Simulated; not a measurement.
Ti(C5H4CCH)Cl3 (C7H5Cl3Ti): single points at one geometry.

```yaml
crystal:
  periodic: [false, false, false]
  atoms:
    - {symbol: Ti, position_ang: [-0.229542, 0.490470, -1.317213]}
    - {symbol: C, position_ang: [0.273237, -0.567087, 0.712284]}
    - {symbol: C, position_ang: [0.897038, -1.840720, 0.663253]}
    - {symbol: C, position_ang: [1.428004, -2.930025, 0.637109]}
    - {symbol: C, position_ang: [-1.132213, -0.315335, 0.698531]}
    - {symbol: C, position_ang: [-1.323867, 1.078702, 0.676562]}
    - {symbol: C, position_ang: [-0.048025, 1.703369, 0.684016]}
    - {symbol: C, position_ang: [0.935686, 0.696576, 0.715131]}
    - {symbol: H, position_ang: [1.899671, -3.895111, 0.602619]}
    - {symbol: H, position_ang: [-1.904607, -1.079906, 0.660666]}
    - {symbol: H, position_ang: [-2.281807, 1.591188, 0.608695]}
    - {symbol: H, position_ang: [0.135759, 2.774747, 0.622417]}
    - {symbol: H, position_ang: [2.013546, 0.838302, 0.692510]}
    - {symbol: Cl, position_ang: [1.783147, 0.436077, -2.201163]}
    - {symbol: Cl, position_ang: [-1.184211, 2.248209, -2.238116]}
    - {symbol: Cl, position_ang: [-1.261805, -1.229454, -2.217311]}
basis:
  gaussian: {orbitals: def2-SVP, initial_orbitals: start.molden}
hamiltonian: {xc: pbe, dispersion: d4}
scf: {omitted_lower_state_checks: [starts]}
output: {orbitals: {seedname: orbitals}}
```

The file start.molden holds the orbitals of an earlier run on this structure, at another level or in another basis.

```sh
$ dft run in.yaml --threads 4 --pin off --events-out ev --progress --plain --max-ram 6963MiB
```

It prints (some lines left out):

```
Functional definition: PBE
2361 factors; their error is unknown
mean field evaluation 1: about -67977.1735 eV, gradient 1.4e1 eV
mean field evaluation 2: about -67977.7235 eV, gradient 7.8e-1 eV
mean field evaluation 4: about -67977.6046 eV, gradient 3.0e-1 eV
mean field evaluation 8: about -67977.6048 eV, gradient 1.2e-5 eV
mean field -67977.60483606 eV, -2498.1309008496 hartree, gradient 1.2e-5 eV, S^2 0.000000; 0 other end points of the search recorded, 0 dependent functions left out
reference -67977.60493233 eV, -2498.1309043876 hartree; 60, 60 occupied and 148, 148 virtual orbitals, 2361 factors
Total energy: -67978.28381171 eV, -2498.1558527447 hartree
Checks for a lower state left out: starts
```

Run time 4.7 s (4 threads of Arm Neoverse V2 on a shared host).

The first input with `gaussian: {orbitals: def2-TZVP, initial_orbitals: start.molden}`, `hamiltonian: {xc: {name: r2SCANh}, dispersion: d4}` (abridged; 31 s):

```
Functional definition: r2SCANh
mean field -68023.82810622 eV, -2499.8295746969 hartree, gradient 1.9e-5 eV, S^2 0.000000
Total energy: -68024.02498431 eV, -2499.8368098330 hartree
Checks for a lower state left out: starts
```

First input, but with `gaussian: {orbitals: 6-31G}`, `hamiltonian: {xc: {name: B3LYP}, dispersion: d4}` (abridged; 4.6 s):

```
Functional definition: B3LYP
mean field evaluation 16: about -68023.3957 eV, gradient 2.0e-3 eV
mean field -68023.39570769 eV, -2499.8136843438 hartree, gradient 3.0e-5 eV, S^2 0.000000
Total energy: -68024.48483099 eV, -2499.8537088870 hartree
Checks for a lower state left out: starts
```

First input, but with `gaussian: {orbitals: 6-31G}`, `hamiltonian: {xc: hf}` (abridged; 2.5 s):

```
Functional definition: HF
mean field -67885.50112340 eV, -2494.7461518396 hartree, gradient 1.7e-5 eV, S^2 0.000000
Total energy: -67885.50112340 eV, -2494.7461518396 hartree
Checks for a lower state left out: starts
```

As the first input, with `gaussian: {orbitals: def2-TZVP, initial_orbitals: start.molden}`, `hamiltonian: {xc: {name: r2SCAN0}, dispersion: d4}` (abridged; 32 s):

```
Functional definition: r2SCAN0
mean field -68022.42633207 eV, -2499.7780604469 hartree, gradient 2.0e-5 eV, S^2 0.000000
Total energy: -68022.64399092 eV, -2499.7860592623 hartree
Checks for a lower state left out: starts
```

First input, but with `gaussian: {orbitals: def2-TZVP, initial_orbitals: start.molden}`, `hamiltonian: {xc: r2scan, dispersion: d4}` (abridged; 20 s):

```
Functional definition: r2SCAN
mean field -68024.83416322 eV, -2499.8665466097 hartree, gradient 1.2e-5 eV, S^2 0.000000
Total energy: -68025.01661331 eV, -2499.8732515268 hartree
Checks for a lower state left out: starts
```

First input, but with `hamiltonian: {xc: pbe0, dispersion: d4}` (abridged; 7.5 s):

```
Functional definition: PBE0
mean field -67981.40282385 eV, -2498.2704743266 hartree, gradient 4.2e-5 eV, S^2 0.000000
Total energy: -67981.99638785 eV, -2498.2922874011 hartree
Checks for a lower state left out: starts
```

Geometry: PBE0-D4/def2-SVP.

The 6-31G sets use Cartesian d functions. B3LYP takes the VWN-RPA correlation.
